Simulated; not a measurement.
Reactions of CH7ClOSi2, SMILES `C[SiH2]O[SiH2]Cl`.

Gas-phase electronic energies from the program, PBE0-D4/def2-TZVP geometries. CBS: MP2 limit from def2 TZ/QZ plus the TZ coupled-cluster correction, frozen cores. This one scheme is used for every species. Open shells (•) are unrestricted, without spin–orbit coupling. Each species was taken in one conformer, which may not be the lowest. Close contacts that the SMILES don't draw, and that count in the energies: O···B 1.68 Å in `BC(O)CO`; O···B 1.67 Å in `BC(O)CC`.

```csv
reaction,CCSD/CBS(def2) (kJ/mol)
`C[SiH2]O[SiH2]Cl` + `BN[SiH3]` → `BN([SiH3])[SiH2]Cl` + `C[SiH2]O`,73
`C[SiH2]O[SiH2]Cl` + H₂O → `C[SiH2]O[SiH2]O` + HCl,1
`C[SiH2]O[SiH2]Cl` + `O[SiH](F)F` → `F[SiH](F)O[SiH2]Cl` + `C[SiH2]O`,8
`C[SiH2]O[SiH2]Cl` → `[CH3]`• + `[SiH2]O[SiH2]Cl`•,402
`C[SiH2]O[SiH2]Cl` + `BCBN` → `NBC[SiH2]Cl` + `BO[SiH2]C`,-15
`C[SiH2]O[SiH2]Cl` + `N[Si](Cl)(Cl)Cl` → `Cl[SiH2]N[Si](Cl)(Cl)Cl` + `C[SiH2]O`,60
`C[SiH2]O[SiH2]Cl` → `O[SiH2]C[SiH2]Cl`,116
`C[SiH2]O[SiH2]Cl` + `N[SiH2]F` → `F[SiH2]N[SiH2]Cl` + `C[SiH2]O`,60
`C[SiH2]O[SiH2]Cl` + `BC(O)CO` → `O[SiH2]O[SiH2]Cl` + `BC(O)CC`,-147
`C[SiH2]O[SiH2]Cl` + `FC1=C(F)[SiH2]1` → `C[SiH2]O[SiH2]F` + `FC1=C(Cl)[SiH2]1`,-85
```

Q: Give the CCSD(T)/CBS values in the same order. (Best estimate.)

A: Computed: 71, 2, 9, 410, -17, 57, 113, 58, -146, -85 kJ/mol.

Largest T1 diagnostic: 0.014, for `FC1=C(F)[SiH2]1`.

Wall-clock times of runs on species here (2 to 14 atoms): PBE0-D4/def2-TZVP relaxation (25 runs), 0.65 s to 4 min each on 2 to 4 threads, plus one NVIDIA H100 GPU for one of the runs; PBE0-D4/def2-TZVP vibrational analysis (20 runs), 0.8 s to 5.6 min each on 2 to 4 threads. They ran on various AMD EPYC, Arm Neoverse and Intel Xeon processors (where recorded). Some hosts and some GPUs were shared with other jobs. The program was a development build.
